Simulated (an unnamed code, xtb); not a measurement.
## Two structures of C4H7GaO

Structure X is a singlet given by its coordinates and structure Y is `C#[C][Ga]([CH3])[CH2]O`, a singlet. Both are isolated molecules in the gas phase, relaxed with r2SCAN-D4/def2-SVP; the shapes shown needn't be the lowest conformers.

X (Å):

```xyz
13

C    -2.2110    0.2740    1.3364
C    -1.0048    0.7882    1.2981
C     0.2284    1.2418    1.2088
C    -1.0316   -1.9948   -0.7939
Ga   -2.5389   -1.3983    0.3584
O    -0.3312   -0.9043   -1.3747
H    -2.9791    0.7643    1.9512
H     0.5017    1.9867    0.4523
H     1.0032    0.9241    1.9156
H    -3.9169   -2.1136    0.5834
H    -1.4273   -2.6028   -1.6253
H    -0.3599   -2.6804   -0.2302
H     0.0159   -0.3633   -0.6501
```

Close contacts (Å): C1–C2 1.31, C1–Ga5 1.96, C2–C3 1.32, C4–Ga5 1.99, C4–O6 1.42, C1–H7 1.10, C3–H8 1.10, C3–H9 1.10, C4–H11 1.10, C4–H12 1.11, Ga5–H10 1.57, O6–H13 0.97.

Y (Å):

```xyz
13

C    -1.8226    1.8433    0.5032
C    -1.2205    0.7761    0.5336
C    -1.1474   -2.5876    0.6137
C     1.6642   -0.4982    0.1494
Ga   -0.2121   -0.8731    0.5995
O     1.2866   -0.2184   -1.2301
H    -2.3611    2.7749    0.4771
H    -0.4676   -3.4370    0.4536
H    -1.9259   -2.5986   -0.1652
H    -1.6540   -2.7270    1.5829
H     2.3332   -1.3696    0.1206
H     2.1994    0.3475    0.6109
H     0.9142    0.6770   -1.2467
```

Q: Estimate which is lower in electronic energy at CCSD(T)/def2-SVP + ΔMP2/def2-TZVPP, and by roughly how much.

A: The CCSD(T)/def2-SVP + ΔMP2/def2-TZVPP calculation puts structure Y lower, by 0.411 eV.

Level by level:

```json
{"level": "r2SCAN-D4/def2-SVP", "geometry": "r2SCAN-D4/def2-SVP", "E(Y) − E(X) (eV)": "−0.084", "departure from the last row (eV)": "+0.327", "job, with rough time for the two": "optimisation, 3.2 min"}
{"level": "HF/def2-SVP", "geometry": "r2SCAN-D4/def2-SVP", "E(Y) − E(X) (eV)": "−0.258", "departure from the last row (eV)": "+0.154", "job, with rough time for the two": "part of the CCSD(T) run"}
{"level": "MP2/def2-SVP", "geometry": "r2SCAN-D4/def2-SVP", "E(Y) − E(X) (eV)": "−0.464", "departure from the last row (eV)": "−0.052", "job, with rough time for the two": "part of the CCSD(T) run"}
{"level": "CCSD(T)/def2-SVP", "geometry": "r2SCAN-D4/def2-SVP", "E(Y) − E(X) (eV)": "−0.330", "departure from the last row (eV)": "+0.081", "job, with rough time for the two": "single point"}
{"level": "CCSD(T)/def2-SVP + ΔMP2/def2-TZVPP", "geometry": "r2SCAN-D4/def2-SVP", "E(Y) − E(X) (eV)": "−0.411", "departure from the last row (eV)": "", "job, with rough time for the two": "single point, 4.2 min"}
```

The levels shown agree on the order. The largest departure from CCSD(T)/def2-SVP + ΔMP2/def2-TZVPP is that of r2SCAN-D4/def2-SVP, 0.327 eV. Levels run at GFN2-xTB geometries aren't shown. The last row adds to CCSD(T) the change of the MP2 difference between the two basis sets, here −0.081 eV.

With thermal terms from frequencies at re-optimised GFN2-xTB minima (ideal gas, soft modes damped towards free rotors, one conformer each, 298.15 K, 1 atm): on the last row, ΔE + ΔZPE = −0.342, ΔH = −0.318, ΔG = −0.380 eV.

The correlated steps freeze 14 core orbitals; the filled d shell of Ga is correlated, in a basis made for valence electrons. Run with the unnamed code, xtb 6.7.1; the last row on 2 threads of AMD EPYC (Zen 3) on a shared host.
